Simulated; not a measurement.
SiH2Me(NHtBu) (C₅H₁₅NSi). Charge 0, multiplicity 3. Geometry r2SCAN-D4/def2-SVP, that of the neutral singlet; atoms count from 1.

```xyz
22

Si    1.2554    1.0173   -0.9523
H     1.0202    2.4272   -0.5090
H     2.5368    0.5863   -0.2886
C     1.4851    0.9571   -2.8126
H     2.3120    1.6144   -3.1252
H     0.5727    1.2899   -3.3326
H     1.7240   -0.0627   -3.1558
N    -0.1192    0.0149   -0.5845
C    -0.6091   -0.3998    0.7373
C    -0.3900    0.7457    1.7294
C    -2.1086   -0.7006    0.6227
C     0.1373   -1.6538    1.2231
H    -0.3395   -0.6781   -1.2982
H    -0.7734    0.4710    2.7240
H     0.6826    0.9795    1.8422
H    -0.9078    1.6576    1.3938
H    -2.6520    0.1917    0.2757
H    -2.5286   -1.0187    1.5905
H    -2.2873   -1.5120   -0.1032
H     1.2173   -1.4527    1.3081
H     0.0021   -2.4831    0.5087
H    -0.2301   -1.9911    2.2067
```

At PBE0-D4/def2-TZVP a singlet of charge 0 lies 5.67 eV below the triplet at the same geometry.

Q: Estimate the Mulliken populations from the PBE0/def2-TZVP orbitals of the program.

A: 
| atom | charge (e) | spin (α − β) |
| --- | --- | --- |
| Si1 | -0.19 | 0.56 |
| H2 | 0.01 | 0.02 |
| H3 | 0.03 | 0.07 |
| C4 | -0.43 | -0.07 |
| H5 | 0.15 | 0.00 |
| H6 | 0.13 | 0.01 |
| H7 | 0.13 | 0.03 |
| N8 | 0.27 | 0.59 |
| C9 | 0.07 | -0.04 |
| C10 | -0.25 | -0.12 |
| C11 | -0.21 | -0.12 |
| C12 | -0.20 | -0.11 |
| H13 | -0.25 | 0.56 |
| H14 | 0.07 | 0.08 |
| H15 | 0.12 | 0.03 |
| H16 | 0.11 | 0.04 |
| H17 | 0.09 | 0.05 |
| H18 | 0.08 | 0.07 |
| H19 | 0.05 | 0.11 |
| H20 | 0.09 | 0.05 |
| H21 | 0.05 | 0.11 |
| H22 | 0.09 | 0.08 |
Mulliken values depend strongly on the basis.

Q: Where does the spin sit?

A: Summed by element: Si 0.56, H 1.31, C -0.46, N 0.59, of 2 unpaired in all. Largest on single atoms: N8 0.59, H13 0.56, Si1 0.56.

Q: And the Mayer bond orders between heavy atoms (over 0.3)?

A: Si1–C4 0.97 (1.88 Å); Si1–N8 0.51 (1.74 Å); N8–C9 0.97 (1.47 Å); C9–C10 1.03 (1.53 Å); C9–C11 1.01 (1.53 Å); C9–C12 0.99 (1.54 Å).
